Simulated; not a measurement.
Q: Spin polarisation of the 5p5 shell in the barium ion Ba3+. Start: [Kr] 4d10 5s2 5p(up 2.5, down 2.5); electrons of 5p are moved from spin down to spin up, other shells keep equal spins. Method: scalar-relativistic Kohn-Sham, PBEsol, spin-polarised, spherical densities, finite nucleus; Fermi nuclear charge, rms radius of each element as measured or else 0.836 A^(1/3) + 0.57 fm; computed with a radial shooting solver on a logarithmic mesh with Libxc functionals. Estimate the energy gained and the exchange splitting at a moment of 1 Bohr magnetons.

A: At moment 1 the spin-polarisation energy is -0.209 eV and the 5p exchange splitting 0.837 eV, that is 0.837 eV per Bohr magneton; E = -I m^2/4 would give I = 0.835 eV.

Timing: two timed runs behind this needed 0.2 s of wall time each, on one thread (processor not recorded).
